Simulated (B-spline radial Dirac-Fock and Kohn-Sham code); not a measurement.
Cross section and asymmetry of the 5d5/2 subshell of Bk²⁺

System: Bk²⁺, configuration 1s2 2s2 2p6 3s2 3p6 3d10 4s2 4p6 4d10 4f14 5s2 5p6 5d10 5f9 6s2 6p6. The computed 5d5/2 threshold is 142.5 eV; without correlation, outer thresholds are uncertain by 1 to 2 eV. With an open shell the threshold is an average over the terms of the final ion.

The computed values come from a B-spline atomic structure program: independent-particle photoionisation in a Dirac-Hartree-Slater potential with a Latter tail, all multipoles, thresholds from Dirac-Fock ΔSCF. Interchannel coupling and autoionising resonances are not included, so magnitudes near threshold are approximate.

Q: How do σ and β run from threshold to 400 eV kinetic energy?

A: The cross section has a minimum of 0.15 Mb near 205 eV kinetic energy, a Cooper minimum, where a dipole matrix element changes sign; it needs a radial node in the bound orbital. It is largest at the lowest energy, 2.18 Mb. β ranges from -0.67 (at 204.6 eV) to 1.82.

| kinetic energy (eV) | σ (Mb) | β |
| --- | --- | --- |
| 1.5 | 2.18 | -0.33 |
| 2.3 | 2.18 | -0.21 |
| 3.7 | 2.16 | -0.04 |
| 5.7 | 2.13 | 0.19 |
| 9.0 | 2.04 | 0.48 |
| 14.0 | 1.87 | 0.83 |
| 21.9 | 1.57 | 1.22 |
| 34.2 | 1.12 | 1.60 |
| 53.5 | 0.654 | 1.82 |
| 83.7 | 0.327 | 1.48 |
| 130.9 | 0.179 | 0.11 |
| 204.6 | 0.154 | -0.67 |
| 319.9 | 0.161 | -0.17 |
